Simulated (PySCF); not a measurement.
## Computed properties of Al(H)(PH2)2 (AlH5P2), SMILES [PH2][AlH][PH2]

Al(H)(PH2)2 (AlH5P2), SMILES [PH2][AlH][PH2]. Geometry: ωB97X-D3(BJ)/def2-SVP. Other conformers were not sampled. All values are computed for the isolated molecule unless a solvent is named; none is compared with measurement here.

**Structure.** The optimised structure has Cs symmetry. All 18 harmonic modes at ωB97X-D3(BJ)/def2-SVP (PySCF) are real, so it is a minimum. With heavy atoms numbered as in [AlH:1]([PH2:3])[PH2:6], the bonds Al1–P3 and Al1–P6 are equal by symmetry, at 2.313 Å.

**Vibrations.** The strongest infrared lines (harmonic, unscaled, degenerate partners summed) lie at 1953 cm⁻¹ (207 km/mol, H 96 %), 715 cm⁻¹ (195 km/mol, H 87 %, Al 10 %), 502 cm⁻¹ (108 km/mol, H 52 %, Al 31 %, P 16 %). The softest mode is at 102 cm⁻¹ and the zero-point energy is 26.4 kcal/mol.

**Electronic structure.** r2SCAN/def2-TZVPD (PySCF) places the frontier levels at -6.21 and -2.08 eV, a gap of 4.13 eV, and gives a dipole moment of 1.16 D and a mean polarisability of 91.5 bohr³.

**Excitations.** TDDFT-CAM-B3LYP/def2-SVPD (PySCF) has S1 at 4.56 eV (272 nm, f = 0.049, weak); the most intense of the 10 singlets computed lies at 6.65 eV (f = 0.22). T1 (TDA) is at 3.95 eV. No vertical singlet excitation falls in the visible range (under 3.1 eV).

**NMR.** GIAO shifts at PBE0/pcSseg-1 (PySCF) (non-relativistic, atoms alike by connectivity averaged): ¹H from 2.0 to 6.5 ppm against TMS.
